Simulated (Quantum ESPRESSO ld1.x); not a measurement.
Question: Fm66+, 34 electrons, occupied as [Ar] 3d10 4s2 4p4. Calculated with ld1.x of Quantum ESPRESSO 7.5: Dirac Kohn-Sham, PBEsol, spin-unpolarised, spherical densities, point nucleus; open shells are shared between the two j in proportion to 2j + 1. Some entries of the table are withheld. Estimate them.

orbital     occ.  eigenvalue (hartree)  r(max) (bohr)  <1/r> (bohr^-1)
1s1/2          2              -5393.06         0.0069            144.9
2s1/2          2              -1164.32          0.042            37.41
2p1/2          2              -1130.73          0.030            37.19
2p3/2          4              -914.966          0.040            25.16
3s1/2          2              -408.354          0.119            13.66
3p1/2          2                   (1)            (2)            13.52
3p3/2          4                   (3)            (4)            10.32
3d3/2          4                   (5)          0.099            10.19
3d5/2          6                   (6)          0.103            9.610
4s1/2          2              -198.374          0.251            6.517
4p1/2    1.33333              -191.889            (7)              (8)
4p3/2    2.66667              -173.527            (9)             (10)

Answer: 
(1) 3p1/2 eigenvalue (hartree): -393.763
(2) 3p1/2 r(max) (bohr): 0.110
(3) 3p3/2 eigenvalue (hartree): -341.007
(4) 3p3/2 r(max) (bohr): 0.129
(5) 3d3/2 eigenvalue (hartree): -319.868
(6) 3d5/2 eigenvalue (hartree): -309.577
(7) 4p1/2 r(max) (bohr): 0.245
(8) 4p1/2 <1/r> (bohr^-1): 6.421
(9) 4p3/2 r(max) (bohr): 0.277
(10) 4p3/2 <1/r> (bohr^-1): 5.295

The run behind this took 0.63 s of wall time on one thread (processor not recorded).
